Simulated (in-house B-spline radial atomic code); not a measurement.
Po⁺. Computed with a B-spline radial atomic code. Model: all-electron spherical atom, spin shells full or empty, radial basis limit, no spin-orbit coupling, Breit or QED, empty-state partial waves extrapolated as (l+1/2)^-4, RPA, G0W0 and static COHSEX of the highest shell as one setting changes (uncorrelated shells keep exact exchange).

Without the two-electron picture change, core correlation of heavy ions comes too large.

Given: element Po; charge 1; filled core Xe; hamiltonian one-electron scalar X2C; mean-field start PBE0; highest l of empty states 9; nuclear rms radius 5.5628 fm; highest mean-field shell 6p up.

Shell: 4f 7 7, 5d 5 5, 6s 1 1, 6p 3 0 (electrons up and down).

| lowest nl shells left uncorrelated | RPA correlation energy (hartree) | G0W0 level (eV) | G0W0 minus most complete (meV) | COHSEX level (eV) | linearised minus solved G0W0 (meV) |
| --- | --- | --- | --- | --- | --- |
| 0 | -7.3147 | -18.238 | 0 | -19.845 | -16.9 |
| 1 | -7.061 | -18.238 | 0.1 | -19.845 | -16.9 |
| 2 | -6.8438 | -18.238 | 0.1 | -19.845 | -16.9 |
| 3 | -6.2167 | -18.237 | 0.5 | -19.845 | -16.9 |
| 4 | -6.0157 | -18.238 | 0.3 | -19.845 | -16.9 |
| 5 | ? | ? | ? | ? | ? |
| 6 | ? | ? | ? | ? | ? |
| 7 | -4.167 | -18.238 | 0.3 | -19.844 | -16.9 |
| 8 | -3.602 | -18.251 | -13.3 | -19.874 | -17.1 |
| 9 | -2.6411 | -18.239 | -1.5 | -19.854 | -17 |
| 10 | -1.2863 | -18.188 | 49.7 | -19.756 | -16.4 |
| 11 | -1.1575 | -18.191 | 47.4 | -19.761 | -16.4 |
| 12 | -0.7686 | -18.187 | 51.2 | -19.755 | -16.4 |
| 13 | -0.13331 | -17.947 | 290.5 | -19.286 | -14.3 |
| 14 | -0.05133 | -17.995 | 243.2 | -19.095 | -13.9 |

Problem. What follows for lowest nl shells left uncorrelated = 5?

Solution. RPA correlation energy -5.3924 hartree; G0W0 level -18.239 eV; G0W0 minus most complete -1.3 meV; COHSEX level -19.849 eV; linearised minus solved G0W0 -17 meV.

Problem. What follows for lowest nl shells left uncorrelated = 6?

Solution. RPA correlation energy -4.3546 hartree; G0W0 level -18.235 eV; G0W0 minus most complete 2.4 meV; COHSEX level -19.84 eV; linearised minus solved G0W0 -16.9 meV.

Cost: 14 timed runs behind this took 1.2 to 8.7 s of wall time each (median 5.2 s), on one thread of Intel Xeon 6975P-C (Granite Rapids). The hosts were shared with other jobs, which can slow a run.
